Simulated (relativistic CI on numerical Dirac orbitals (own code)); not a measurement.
# Energy levels of Np⁹⁰⁺

These numbers are calculated, not measured: Dirac-Coulomb-Breit CI, separate exchange-only KLI orbitals for each configuration, model QED (radiative potential, 1s self-energy scaled to tabulated hydrogen-like ionisation energies), unscaled Slater integrals (own radial code, finite nucleus).

Configurations in the expansion (outside the closed core 1s2): 2s, 2p, 3s, 3p, 3d, 4s, 4p, 4d, 4f, 5s, 5p, 5d, 5f, 5g. Levels of other configurations are missing.

The lowest level is 2s ²S1/2, with 100 % of that term; Hund's rules for 2s give ²S with J = 1/2, in agreement.

| No. | Configuration | Term | J | E (Ry) | % | Landé g | jj configuration (%) |
| --- | --- | --- | --- | --- | --- | --- | --- |
| 1 | 2s | ²S | 1/2 | 0.00 | 100 | 1.914 | 2s (100) |
| 2 | 2p | ²P° | 1/2 | 21.35 | 100 | 0.578 | 2p1/2 (100) |
| 3 | 2p | ²P° | 3/2 | 345.50 | 100 | 1.273 | 2p3/2 (100) |
| 4 | 3s | ²S | 1/2 | 1419.07 | 100 | 1.964 | 3s (100) |
| 5 | 3p | ²P° | 1/2 | 1424.57 | 100 | 0.628 | 3p1/2 (100) |
| 6 | 3p | ²P° | 3/2 | 1521.50 | 100 | 1.307 | 3p3/2 (100) |
| 7 | 3d | ²D | 3/2 | 1522.29 | 100 | 0.772 | 3d3/2 (100) |
| 8 | 3d | ²D | 5/2 | 1546.74 | 100 | 1.175 | 3d5/2 (100) |
| 9 | 4s | ²S | 1/2 | 1898.95 | 100 | 1.981 | 4s (100) |
| 10 | 4p | ²P° | 1/2 | 1901.12 | 100 | 0.645 | 4p1/2 (100) |
| 11 | 4p | ²P° | 3/2 | 1941.53 | 100 | 1.319 | 4p3/2 (100) |
| 12 | 4d | ²D | 3/2 | 1941.88 | 100 | 0.784 | 4d3/2 (100) |
| 13 | 4f | ²F° | 5/2 | 1952.28 | 100 | 0.842 | 4f5/2 (100) |
| 14 | 4d | ²D | 5/2 | 1952.29 | 100 | 1.186 | 4d5/2 (100) |
| 15 | 4f | ²F° | 7/2 | 1957.22 | 100 | 1.129 | 4f7/2 (100) |
| 16 | 5s | ²S | 1/2 | 2114.63 | 100 | 1.989 | 5s (100) |
| 17 | 5p | ²P° | 1/2 | 2115.70 | 100 | 0.653 | 5p1/2 (100) |
| 18 | 5p | ²P° | 3/2 | 2136.13 | 100 | 1.324 | 5p3/2 (100) |
| 19 | 5d | ²D | 3/2 | 2136.32 | 100 | 0.790 | 5d3/2 (100) |
| 20 | 5f | ²F° | 5/2 | 2141.65 | 100 | 0.848 | 5f5/2 (100) |
| 21 | 5d | ²D | 5/2 | 2141.65 | 100 | 1.191 | 5d5/2 (100) |
| 22 | 5g | ²G | 7/2 | 2144.19 | 100 | 0.880 | 5g7/2 (100) |
| 23 | 5f | ²F° | 7/2 | 2144.19 | 100 | 1.134 | 5f7/2 (100) |
| 24 | 5g | ²G | 9/2 | 2145.68 | 100 | 1.102 | 5g9/2 (100) |

Energies count from the lowest computed level; ° marks odd parity. Filled j subshells are mostly left out of the jj labels.

The mean weight of the leading LS term, summed over parents, in these 24 levels is 100 %, and that of the leading jj configuration (from the same eigenvectors) 100 %.

At this charge energies of transitions that change n are usually good to better than 1 %, and those within a shell (Δn = 0) to a few per cent.

Run time: the run behind this took 0.42 s of wall time on one thread (processor not recorded).
